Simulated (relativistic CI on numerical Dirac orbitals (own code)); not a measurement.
Md5+: computed level list

These numbers are calculated, not measured: Dirac-Coulomb-Breit CI, orbitals from a KLI potential per configuration, QED by a radiative potential, valence Slater integrals scaled by 0.75 (own radial code, finite nucleus).

CI space (outside the closed core [Rn]): 5f¹⁰.

The lowest level is 5f¹⁰ ⁵I8, with 69 % of that term; Hund's rules for 5f¹⁰ give ⁵I with J = 8, in agreement.

```
No.  Configuration  Term   J  E (cm⁻¹)   %  Next component (%)
  1           5f¹⁰    ⁵I   8       0.0  69               26 ³K
  2           5f¹⁰    ³G   5   11598.1  45               25 ⁵F
  3           5f¹⁰    ³D   2   13807.4  29               25 ³P
  4           5f¹⁰    ⁵I   7   14870.0  85               13 ³K
  5           5f¹⁰    ³H   6   15892.8  42               31 ⁵I
  6           5f¹⁰    ³F   4   19971.3  40               32 ⁵F
  7           5f¹⁰    ³F   4   21763.0  28               20 ³H
  8           5f¹⁰    ³K   8   23412.6  30               25 ⁵I
  9           5f¹⁰    ⁵I   5   24427.8  38               30 ⁵F
 10           5f¹⁰    ⁵S   2   26183.4  41               15 ³P
 11           5f¹⁰    ⁵G   6   26480.7  57               33 ⁵I
 12           5f¹⁰    ³G   4   26813.4  32               20 ⁵F
 13           5f¹⁰    ⁵F   3   28331.7  58               22 ³D
 14           5f¹⁰    ³D   1   28947.9  49               36 ⁵F
 15           5f¹⁰    ³L   9   30521.6  82               18 ³M
 16           5f¹⁰    ⁵G   5   30607.3  43               30 ⁵F
 17           5f¹⁰    ³F   2   31137.9  44               18 ¹D
 18           5f¹⁰    ³K   7   32545.9  43               31 ³I
 19           5f¹⁰    ⁵D   4   34018.7  27               24 ⁵I
 20           5f¹⁰    ³F   3   34799.0  38               36 ⁵G
 21           5f¹⁰    ³M  10   35798.9  90               10 ¹N
 22           5f¹⁰    ³H   6   36801.5  40               23 ³K
 23           5f¹⁰    ¹H   5   38794.6  23               21 ³I
 24           5f¹⁰    ³H   6   38805.7  27               24 ¹I
 25           5f¹⁰    ⁵D   3   39841.6  35               32 ³F
 26           5f¹⁰    ³P   0   40833.2  68               24 ⁵D
 27           5f¹⁰    ⁵F   2   41916.3  44               21 ³P
 28           5f¹⁰    ¹L   8   42205.0  43               32 ³L
 29           5f¹⁰    ³G   5   42556.4  30               20 ⁵G
 30           5f¹⁰    ¹G   4   42708.7  37               27 ³H
 31           5f¹⁰    ³I   6   43139.3  39               22 ³H
 32           5f¹⁰    ³P   1   44379.3  63               18 ⁵F
 33           5f¹⁰    ¹K   7   44414.3  39               29 ³I
 34           5f¹⁰    ³G   3   45481.6  37               23 ³F
 35           5f¹⁰    ¹G   4   45737.2  24               16 ³H
 36           5f¹⁰    ³K   8   45807.0  34               32 ³M
 37           5f¹⁰    ¹D   2   45983.5  30               24 ⁵F
 38           5f¹⁰    ³F   2   47047.9  52               12 ¹D
 39           5f¹⁰    ³I   7   48947.2  40               34 ³L
 40           5f¹⁰    ⁵G   4   49373.0  27               27 ³G
 41           5f¹⁰    ¹D   2   49376.1  28               25 ⁵G
 42           5f¹⁰    ⁵G   4   49412.3  35               20 ³F
 43           5f¹⁰    ⁵D   1   50176.5  57               23 ³P
 44           5f¹⁰    ³M   9   50802.9  82               18 ³L
 45           5f¹⁰    ³F   3   50825.6  29               29 ³G
```

Energies count from the lowest computed level.

The mean weight of the leading LS term, summed over parents, in these 45 levels is 44 %, and that of the leading jj configuration (from the same eigenvectors) 72 %, so jj coupling describes them better and the LS labels are nominal.

One configuration and one scale for all Slater integrals: terms of lower spin can come out thousands of cm⁻¹ low, and their order can be wrong.

LS names give the leading component of a level, which can be under half, so a name can repeat, a term be missing and a line seem to break the LS rules.

The calculation behind this took 0.19 s (wall time) on one thread (processor not recorded).
